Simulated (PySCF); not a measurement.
Work out the structure from these simulated measurements.

Formula: C4H3F3O2.

| Property | Result |
| --- | --- |
| UV, first state | lowest singlet excitation: 5.40 eV (230 nm, f = 0.000) [TDDFT CAM-B3LYP/def2-SVPD] |
| Polarisability | 60.1 au [CAM-B3LYP/def2-SVPD] |
| 13C NMR | chemical shifts (computed TMS as zero) by class: 171.2 (1 C), 165.4 (1 C), 131.5 (1 C), 54.3 (1 C) ppm [GIAO PBE/pcSseg-2] |
| XPS | C1s 292.9, C1s 293.8, C1s 295.0, C1s 296.1, O1s 537.9, O1s 539.8, F1s 693.8, F1s 694.8, F1s 694.8 eV [ΔSCF SCAN, pcX-2 on the ionised atom, pcseg-1 elsewhere, spin-free X2C] |
| Rotational structure | rotational constants A, B, C: 3.343, 1.052, 0.804 GHz [PBE0-D3(BJ)/def2-SVP] |
| UV, strongest line | among the 10 lowest singlet transitions: S2 at 6.17 eV (201 nm, f = 0.376) [TDDFT CAM-B3LYP/def2-SVPD] |

Gas-phase values; electronic properties from PySCF, density fitting. Levels stand in brackets. The structure is a single PBE0-D3(BJ)/def2-SVP conformer in the gas phase; no vibrational or solvent corrections. Each NMR value is the plain mean over a class of atoms that symmetry, rotation or inversion makes alike.

Problem. What is the compound? Reason from the data.

Solution. Numbering: `[CH3:1][O:2][C:3](=[O:4])[C:5]([F:6])=[C:7]([F:8])[F:9]`. Its formula, C4H3F3O2, gives 2 degrees of unsaturation: 0 rings and 2 π bonds in the structure found. 4 carbons fall into 4 classes; from least to most shielded: =CF2 carbon [C7] (171.2 ppm), ester carbonyl carbon [C3] (165.4 ppm), vinylic C–F carbon [C5] (131.5 ppm), methoxy carbon [C1] (54.3 ppm). The core levels belong to: C1s 292.9 eV, methoxy carbon [C1]; C1s 293.8 eV, vinylic C–F carbon [C5]; C1s 295.0 eV, ester carbonyl carbon [C3]; C1s 296.1 eV, =CF2 carbon [C7]; O1s 537.9 eV, ester carbonyl oxygen [O4]; O1s 539.8 eV, ester single-bonded oxygen [O2]; F1s 693.8 eV, vinyl fluorine [F6]; F1s 694.8 eV, vinyl fluorine [F8]; F1s 694.8 eV, vinyl fluorine [F9]. S1 is mainly HOMO−1→LUMO (weight 0.94); the largest Löwdin shares of the orbital it empties are 0.67 on the ester carbonyl oxygen, 0.11 on the ester single-bonded oxygen, 0.09 on the ester carbonyl carbon and 0.05 on the vinylic C–F carbon, of the orbital it fills 0.23 on the =CF2 carbon, 0.20 on the ester carbonyl carbon, 0.17 on the ester carbonyl oxygen and 0.14 on the vinylic C–F carbon. The optimised geometry has point group Cs and is an asymmetric top. Structure: `COC(=O)C(F)=C(F)F`. Computed isomers that give other values at the same levels: `O=C1CO[C@@H]1C(F)(F)F` (lowest singlet excitation: 4.39 eV (282 nm, f = 0.000)). The assignments are read from this structure; whether some other isomer fits the data as well wasn't checked.

Shape of the structure used: `[CH3:1][O:2][C:3](=[O:4])[C:5]([F:6])=[C:7]([F:8])[F:9]`: C1–O2–C3–O4 0°, O2–C3–C5–F6 -1°.

Run times: 5 timed runs behind this (inputs of 12 atoms) took 67 s to 4 min of wall time each (median 91 s), on one thread (processor not recorded). For example: PBE0-D3(BJ)/def2-SVP geometry optimisation, 69 s; PBE/pcSseg-2 NMR shielding, 91 s; TDDFT CAM-B3LYP/def2-SVPD (2 runs), 2.9 to 4 min each. The times give a sense of scale, and aren't a controlled comparison.
